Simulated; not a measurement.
Ionisation ladder of iodine, from I XXV to I XXXII. Each ion is in the ground configuration listed by NIST, and IE = E(next ion) - E(this ion). All-electron calculation, scalar-relativistic Kohn-Sham, LDA (Slater exchange, Perdew-Wang correlation), spin-polarised, spherical densities, finite nucleus; open shells are filled with parallel spins first (spin-orbit coupling, left out, can overturn this in heavy ions); Fermi nuclear charge, rms radius 4.75 fm. Program: a radial shooting solver on a logarithmic mesh with Libxc functionals.

I XXV: configuration [Ar] 3d10 4s1; E (hartree) -6841.39734; IE, Delta-SCF (eV) 805.05; -e(HOMO) (eV) 789.46; HOMO 4s up; <r> HOMO (bohr) 0.643; IE, NIST (eV) 800.8; kind semi-emp.; error (eV) +4.3
I XXVI: configuration [Ar] 3d10; E (hartree) -6811.81219; IE, Delta-SCF (eV) 1402.3; -e(HOMO) (eV) 1364.4; HOMO 3d; <r> HOMO (bohr) 0.279; IE, NIST (eV) 1397; kind theory; error (eV) +5.3
I XXVII: configuration [Ar] 3d9; E (hartree) -6760.27967; IE, Delta-SCF (eV) 1479.9; -e(HOMO) (eV) 1441.3; HOMO 3d down; <r> HOMO (bohr) 0.276; IE, NIST (eV) 1472; kind theory; error (eV) +7.9
I XXVIII: configuration [Ar] 3d8; E (hartree) -6705.89609; IE, Delta-SCF (eV) 1558.7; -e(HOMO) (eV) 1519.6; HOMO 3d down; <r> HOMO (bohr) 0.273; IE, NIST (eV) 1553; kind theory; error (eV) +5.7
I XXIX: configuration [Ar] 3d7; E (hartree) -6648.61533; IE, Delta-SCF (eV) 1638.7; -e(HOMO) (eV) 1599.0; HOMO 3d down; <r> HOMO (bohr) 0.269; IE, NIST (eV) 1639; kind theory; error (eV) -0.3
I XXX: configuration [Ar] 3d6; E (hartree) -6588.39483; IE, Delta-SCF (eV) 1719.7; -e(HOMO) (eV) 1679.6; HOMO 3d down; <r> HOMO (bohr) 0.266; IE, NIST (eV) 1720; kind theory; error (eV) -0.3
I XXXI: configuration [Ar] 3d5; E (hartree) -6525.19700; IE, Delta-SCF (eV) 1824.8; -e(HOMO) (eV) 1782.9; HOMO 3d up; <r> HOMO (bohr) 0.262; IE, NIST (eV) 1812; kind theory; error (eV) +12.8
I XXXII: configuration [Ar] 3d4; E (hartree) -6458.13555; IE, Delta-SCF (eV) 1910.6; -e(HOMO) (eV) 1868.0; HOMO 3d up; <r> HOMO (bohr) 0.259; IE, NIST (eV) 1911; kind theory; error (eV) -0.4

Reference values: NIST Atomic Spectra Database (exp. = measured, semi-emp. = semi-empirical, theory = theoretical value adopted there). The ionisation energy per charge of the ion left behind rises most, in proportion, at I XXVI ([Ar] 3d10), from 32.202 to 53.934 eV. Open shells are spherical and high-spin; term and fine-structure splittings are not resolved. Spin-orbit splitting is averaged out at the scalar-relativistic level.

Timing: 9 timed runs behind this took 0.15 to 5.2 s of wall time each (median 0.17 s), on one thread (processor not recorded).
